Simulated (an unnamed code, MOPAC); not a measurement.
System: bromine monochloride, BrCl, charge 0, multiplicity 1. SMILES: ClBr
Geometry from a B3LYP-D3(BJ)/def2-TZVP (unnamed code) optimisation:
```xyz
2

Cl     0.0000     0.0000    -1.4574
Br     0.0000     0.0000     0.7079
```
Charge 0, spin multiplicity 1.

Wanted: vertical electron affinity to the doublet, in eV. Terms: LANL2DZ with its own core potentials from Na on; no spin-orbit coupling; open shells spin-unrestricted; 6-31G* and kin with 6d, 5d where marked; non-relativistic; each state is the SCF solution reached for its charge and spin. Ab initio and DFT rows: single points at B3LYP-D3(BJ) geometries (unnamed code). Semi-empirical rows: differences of heats of formation at the shared geometry for vertical values. Anions need diffuse functions, which STO-3G, LANL2DZ, def2-SVP, cc-pVDZ and Pople sets without + lack.

```tsv
species	coefficient	E at B3LYP/6-31G* with LANL2DZ past Ar (unnamed code), Eh	E at B3LYP/def2-TZVPD (unnamed code), Eh	heat of formation at MNDO (MOPAC), kcal/mol
charge -1, doublet	-1	-473.36397	-3034.44540	-68.42
charge 0, singlet	+1	-473.32381	-3034.39276	-7.23
```

 1 Eh = 27.2114 eV and 1 eV = 23.0605 kcal/mol.

Compute it at each level from the table.


- B3LYP/6-31G* with LANL2DZ past Ar: the sum of coefficient times E is 0.04016 Eh, or 1.093 eV. Result: 1.09 eV.
- B3LYP/def2-TZVPD: the sum of coefficient times E is 0.05264 Eh, or 1.432 eV. Result: 1.43 eV.
- MNDO: the sum of coefficient times heat of formation is 61.19 kcal/mol, or 2.65 eV.
